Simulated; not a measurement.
Question: Coulomb parameter of the 4f shell of the ytterbium ion Yb3+ in the model configuration [Xe] 4f11 6p2, as a second difference U = [E(n + 0.5) + E(n - 0.5) - 2 E(n)] / (0.5)^2 with all orbitals relaxed. "Bare": the charge of the atom changes with n. "Screened": the 6p shell takes up the change at fixed total charge, which measures U(4f,4f) + U(6p,6p) - 2 U(4f,6p). Calculated with a radial shooting solver on a logarithmic mesh with Libxc functionals: scalar-relativistic Kohn-Sham, PBE, spin-unpolarised, spherical densities, finite nucleus; Fermi nuclear charge, rms radius 5.3108 fm. Estimate both.

Answer: U(bare) = 22.574 eV, U(screened by 6p) = 11.567 eV, against the Slater integral F0(4f,4f) = 37.445 eV with frozen orbitals.

Cost: 5 timed runs behind this took 0.13 to 0.14 s of wall time each (median 0.14 s), on one thread (processor not recorded).
